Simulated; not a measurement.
A barrier at the coupled-cluster level

Start structure (CH4AlClF2, singlet), relaxed at PBE0-D4/def2-TZVP:

```tsv
atom	x (Å)	y (Å)	z (Å)
Al1	-0.9498	-0.7065	-0.6720
Cl2	-0.2879	-2.6535	-0.3660
F3	-0.7223	-0.0277	-2.1492
F4	-2.1094	-0.0847	0.3048
H5	0.5919	-0.3354	0.9052
C6	0.7946	0.6927	0.5744
H7	0.2516	1.3841	1.2130
H8	1.8719	0.8221	0.6670
H9	0.5593	0.9089	-0.4771
```

The step: AlClF₂ ([F][Al]([F])[Cl]) + CH₄ → CH₃AlF₂ ([CH3][Al]([F])[F]) + HCl (still joined by a long Al–Cl bond); bonds formed: Al1–C6, Cl2–H5; bonds broken: H5–C6; bonds weakened to dative contacts: Al1–Cl2. Basis: def2-TZVPP and def2-QZVPP; cores frozen in the correlated methods. Extrapolation: Hartree–Fock as exp(−7.88 √X), correlation as X^−2.97. Energies below are by CCSD(T) at an estimated basis limit (MP2 extrapolated from triple and quadruple zeta, plus CCSD(T) − MP2 in triple zeta).

(1) What are the electronic barrier and the energy of the step, from the start structure to the end structure? (To be estimated.)

The T1 diagnostic stays at or below 0.012.

## Answers

(1) Computed: Barrier 1.953 eV; step energy 1.390 eV (uphill); reverse barrier, their difference, 0.563 eV. Barrier and step energy count from the start structure, the reverse barrier from the end structure.

The saddle point: One imaginary mode of 637i cm⁻¹.
```json
{"pair": "Al1–C6", "start (Å)": "2.56", "saddle (Å)": "2.01", "end (Å)": "1.93"}
{"pair": "Cl2–H5", "start (Å)": "2.79", "saddle (Å)": "1.43", "end (Å)": "1.29"}
{"pair": "Al1–Cl2", "start (Å)": "2.08", "saddle (Å)": "2.37", "end (Å)": "2.59"}
{"pair": "H5–C6", "start (Å)": "1.10", "saddle (Å)": "1.69", "end (Å)": "4.02"}
```

Zero-point energy (harmonic, PBE0-D4): ZPE is 1.450 eV at the start and 1.303 eV at the saddle, so the barrier goes from 1.953 to 1.805 eV.

Labels in which every atom is bracketed show which atoms are joined, not bond orders.

For scale, one of the runs: CCSD(T)/def2-TZVPP, 233 basis functions, launched by `dft run in.yaml --threads 4 --pin off --events-out ev --progress --plain --max-ram 9574MiB`. Time: 98 s of wall clock on 4 CPU threads of an Arm Neoverse V2; the host was shared. Peak host memory: 4.1 GiB.
